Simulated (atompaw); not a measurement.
cadmium PAW (atompaw): all-electron and pseudo phase curves

Cd, PAW, made with atompaw 4.2.0.5 (PBE, scalar-relativistic). Core [Ar] 3d10, reference 4s2 4p6 4d10 5s2 5p0. Waves: 4s (bound): rc 1.20 bohr; 5s (bound): rc 0.45 bohr; 4p (bound): rc 1.45 bohr; 5p (bound, empty): rc 1.95 bohr; 4d (bound): rc 1.50 bohr; 4d channel at 2.4 Ry: rc 1.50 bohr; 4f channel at 0.45 Ry: rc 1.60 bohr. Local part: bessel scheme, radius 1.35 bohr. Core correction: smooth core density matched at 1.00 bohr. Augmentation charge: sinc compensation charge, radius 1.70 bohr; PAW radius 1.95 bohr; waves and projectors: custom rrkj gramschmidtortho.

The phase is arctan(r·u′/u) with u = r·R(r), unwrapped; energies in Ry, scanned from -10 to 5 Ry. A pole is an energy at which the radial function vanishes at the test radius. The pseudo phase is shifted by a multiple of π to meet the all-electron one at the reference energy, and phase errors are pseudo minus all-electron; the curves can meet again beyond the range given. Levels narrower than the energy grid can be missing from the lists of poles.

For each channel, where are the poles, and over which energies does the pseudopotential scatter like the atom?

```csv
channel,radius (bohr),reference energy (Ry),"poles, all-electron","poles, pseudo",unbroken range about the reference energy with phases within 0.05 rad,phase error 1 Ry above the reference energy (rad)
s,1.95,-0.42,-7.69,"-7.69, 3.51",below 3.3,-0.002
p,1.95,-0.09,-4.71,-4.71,the whole range,-0.002
d,1.95,-0.86,-0.14,-0.14,the whole range,-0.000
f,1.95,0.45,4.84,none,below 2.6,+0.001
```

Phases in the d channel:

| E (Ry) | all-electron | pseudo |
| --- | --- | --- |
| -10.00 | 1.408 | 1.408 |
| -9.76 | 1.405 | 1.405 |
| -9.52 | 1.403 | 1.403 |
| -9.28 | 1.401 | 1.401 |
| -9.04 | 1.399 | 1.399 |
| -8.80 | 1.396 | 1.396 |
| -8.56 | 1.394 | 1.394 |
| -8.32 | 1.391 | 1.391 |
| -8.08 | 1.388 | 1.388 |
| -7.84 | 1.385 | 1.385 |
| -7.60 | 1.382 | 1.382 |
| -7.36 | 1.379 | 1.379 |
| -7.12 | 1.375 | 1.375 |
| -6.88 | 1.372 | 1.372 |
| -6.64 | 1.368 | 1.368 |
| -6.40 | 1.364 | 1.364 |
| -6.16 | 1.359 | 1.359 |
| -5.92 | 1.354 | 1.354 |
| -5.68 | 1.349 | 1.349 |
| -5.44 | 1.344 | 1.344 |
| -5.20 | 1.337 | 1.337 |
| -4.96 | 1.331 | 1.331 |
| -4.72 | 1.323 | 1.323 |
| -4.48 | 1.315 | 1.315 |
| -4.24 | 1.306 | 1.306 |
| -4.00 | 1.296 | 1.296 |
| -3.76 | 1.284 | 1.284 |
| -3.52 | 1.270 | 1.270 |
| -3.28 | 1.254 | 1.254 |
| -3.04 | 1.234 | 1.234 |
| -2.80 | 1.210 | 1.210 |
| -2.56 | 1.178 | 1.178 |
| -2.32 | 1.136 | 1.136 |
| -2.08 | 1.074 | 1.074 |
| -1.84 | 0.976 | 0.976 |
| -1.60 | 0.797 | 0.797 |
| -1.36 | 0.409 | 0.409 |
| -1.12 | -0.375 | -0.375 |
| -0.88 | -1.035 | -1.035 |
| -0.64 | -1.332 | -1.332 |
| -0.40 | -1.478 | -1.478 |
| -0.16 | -1.564 | -1.564 |
| 0.08 | -1.623 | -1.623 |
| 0.32 | -1.667 | -1.667 |
| 0.56 | -1.703 | -1.703 |
| 0.80 | -1.735 | -1.735 |
| 1.04 | -1.763 | -1.763 |
| 1.28 | -1.791 | -1.791 |
| 1.52 | -1.819 | -1.819 |
| 1.76 | -1.847 | -1.847 |
| 2.00 | -1.878 | -1.878 |
| 2.24 | -1.911 | -1.911 |
| 2.48 | -1.950 | -1.950 |
| 2.72 | -1.994 | -1.994 |
| 2.96 | -2.048 | -2.048 |
| 3.20 | -2.113 | -2.113 |
| 3.44 | -2.196 | -2.196 |
| 3.68 | -2.303 | -2.303 |
| 3.92 | -2.445 | -2.445 |
| 4.16 | -2.634 | -2.634 |
| 4.40 | -2.879 | -2.880 |
| 4.64 | -3.170 | -3.171 |
| 4.88 | -3.467 | -3.468 |

Cost: the atompaw run behind this took 6.5 s of wall time on one thread (processor not recorded).
